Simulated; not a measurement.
Reactions of C$_{2}$H$_{6}$OSn, SMILES `C[O][Sn][CH3]`.

Calculated with an electronic-structure code (gas phase, PBE0-D4/def2-TZVP geometries, no zero-point term in ΔE). CCSD(T)/CBS adds triple-zeta CCSD(T) − MP2 to the extrapolated MP2 energy (def2 sets, frozen cores). This one scheme is used for every species, atoms too. Functionals use def2-TZVPP. No spin–orbit coupling; open shells (•) take unrestricted orbitals. Spin–orbit coupling would lower the free atoms: a little for C, O; strongly for Sn. Elements past krypton have def2 core potentials. For Br, Sn outer-core shells are correlated without core-valence functions, so the limit isn't a true one: a few kJ/mol of doubt a bond, and 10 to 20 or more in all where bonds break to atoms. Scalar relativity is left out up to krypton. One conformer a species, not always the lowest.

| reaction | CCSD/CBS(def2) (kcal/mol) | PBE0-D4 (kcal/mol) | PBE-D4 (kcal/mol) | CCSD(T)/CBS(def2) (kcal/mol) |
| --- | --- | --- | --- | --- |
| `C[O][Sn][CH3]` + `CO[SiH2]N` → `CN[SiH2]OC` + `[CH3][Sn][OH]` | -4.1 | -4.1 | -3.8 | -4.0 |
| `C[O][Sn][CH3]` + NH₃ → `[CH3][Sn][NH2]` + CH₃OH | 4.8 | 4.6 | 5.6 | 5.2 |
| `C[O][Sn][CH3]` + H₂O → `[CH3][Sn][OH]` + CH₃OH | 0.2 | 0.0 | 0.3 | 0.7 |
| `C[O][Sn][CH3]` → `[CH2]` (triplet) + `[CH3][Sn][OH]` | 87.5 | 90.2 | 92.9 | 90.3 |
| `C[O][Sn][CH3]` + H₂S → `[CH3][Sn][SH]` + CH₃OH | -9.9 | -12.0 | -10.4 | -9.7 |
| `C[O][Sn][CH3]` + HBr → `C[O][Sn][Br]` + CH₄ | -47.5 | -47.8 | -47.5 | -47.3 |
| `C[O][Sn][CH3]` + CH₃SH → `C[O][Sn][S]C` + CH₄ | -29.0 | -30.5 | -31.2 | -29.8 |
| `C[O][Sn][CH3]` + HCl → `[CH3][Sn][Cl]` + CH₃OH | -18.0 | -18.8 | -16.5 | -16.9 |
| `C[O][Sn][CH3]` + H–F → `C[O][Sn][F]` + CH₄ | -36.7 | -36.2 | -37.7 | -36.3 |
| `C[O][Sn][CH3]` → 2 C• + 6 H• + O• + Sn• | 839.5 | 847.0 | 865.7 | 852.7 |

Largest T1 diagnostic: 0.017, for `C[O][Sn][F]`.

Wall times of runs on species here (2 to 14 atoms): PBE-D4/def2-TZVPP single point (20 runs), 0.2 to 6.5 s each on 2 to 4 threads, plus one NVIDIA H100 GPU for one of the runs; PBE0-D4/def2-TZVP vibrational analysis (17 runs), 0.8 s to 2.2 min each on 2 to 4 threads, plus one NVIDIA H100 GPU for one of the runs. They ran on various AMD EPYC, Arm Neoverse and Intel Xeon processors (where recorded). Some hosts and some GPUs were shared with other jobs. The program was a development build.
